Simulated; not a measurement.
Reactions of CH7FOSi2 (`C[SiH2][SiH](O)F`).

Computed with an electronic-structure code on PBE0-D4/def2-TZVP structures; ΔE is electronic, products minus reactants. CCSD(T)/CBS is the MP2 limit (def2-TZVPP, def2-QZVPP) plus CCSD(T) − MP2 in def2-TZVPP, frozen cores. This one scheme is used for every species. DFT in def2-TZVPP. Triplets are unrestricted, without spin–orbit coupling. For Ge, Se outer-core shells are correlated without core-valence functions, which leaves a few kJ/mol of doubt a bond. Scalar relativity is left out up to krypton. Each species was taken in one conformer, which may not be the lowest.

```csv
reaction,CCSD(T)/CBS(def2) (kJ/mol)
`C[SiH2][SiH](O)F` → `C[SiH](O)F` + `[SiH2]`,?
`C[SiH2][SiH](O)F` + CH₃OH → `CO[SiH2][SiH](O)F` + CH₄,-88
`C[SiH2][SiH](O)F` + `N[SiH3]` → `O[SiH](F)N[SiH3]` + `C[SiH3]`,?
`C[SiH2][SiH](O)F` + acetic acid → `C[SiH2]OC(C)=O` + `O[SiH2]F`,-101
`C[SiH2][SiH](O)F` + H₂O → `C[SiH2][SiH](O)O` + H–F,48
`C[SiH2][SiH](O)F` + `[CH3][GeH]([OH])[SeH]` → `C[O][GeH]([CH3])[SeH]` + `O[SiH](F)[SiH3]`,98
`C[SiH2][SiH](O)F` + H–F → `O[SiH](F)[SiH2]F` + CH₄,-122
`C[SiH2][SiH](O)F` → `[CH2]` (triplet) + `O[SiH](F)[SiH3]`,476
`C[SiH2][SiH](O)F` + `[CH3][AlH2]` → `[CH3][AlH][SiH2]C` + `O[SiH2]F`,?
`C[SiH2][SiH](O)F` → `C[SiH3]` + `O[Si]F`,124
```

**Question.** Fill in the missing values. (Best estimate.)

**Answer.** Computed: `C[SiH2][SiH](O)F` → `C[SiH](O)F` + `[SiH2]`: +212.0 kJ/mol; `C[SiH2][SiH](O)F` + `N[SiH3]` → `O[SiH](F)N[SiH3]` + `C[SiH3]`: -99.3 kJ/mol; `C[SiH2][SiH](O)F` + `[CH3][AlH2]` → `[CH3][AlH][SiH2]C` + `O[SiH2]F`: -11.7 kJ/mol.

Largest T1 diagnostic: 0.015, for `O[Si]F`.

Wall-clock times of runs on species here (2 to 14 atoms): PBE0-D4/def2-TZVPP single point (23 runs), 0.15 to 15 s each on 2 to 4 threads, plus one NVIDIA H100 GPU for 4 of the runs; PBE0-D4/def2-TZVP vibrational analysis (17 runs), 0.8 s to 5 min each on 2 to 4 threads. They ran on various AMD EPYC and Arm Neoverse processors (where recorded). Some hosts and some GPUs were shared with other jobs. The program was a development build.
